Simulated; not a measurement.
The numbers below are computed, except where a source is named.
The radium ion Ra53+, configuration [Ar] 3d10 4s1.75 4p5.25 (fractional occupations, a model configuration). Level of theory: scalar-relativistic Kohn-Sham, PBEsol, spin-polarised, spherical densities, point nucleus; open shells are filled with parallel spins first (spin-orbit coupling, left out, can overturn this in heavy ions) (a radial shooting solver on a logarithmic mesh with Libxc functionals).

Normalised radial functions P(r) = r R(r), r in bohr:

```
   r/bohr * 4p down (the largest magnitude, 2.1, reaches the edge; | marks zero)
0.0007237                             *
 0.001029                             *
 0.001475                             *
 0.002097                             *
 0.003006                             |*
 0.004309                             |*
 0.006127                             | *
 0.008781                             |   *
  0.01249                             |     *
   0.0179                             |        *
  0.02545                             |           *
  0.03648                             |           *
  0.05228                             |     *
  0.07434                       *     |
   0.1066             *               |
   0.1515                  *          |
   0.2172                             |           *
   0.3088                             |                          *
   0.4426                             |                 *
   0.6344                             |   *
    0.902                             *
```

4p down: eigenvalue -3261.3 eV, 2 radial nodes at r = 0.0635, 0.185 bohr, <r> = 0.323 bohr, 90 % of the charge inside 0.460 bohr.

Cost: the run behind this took 0.23 s on one thread (processor not recorded).
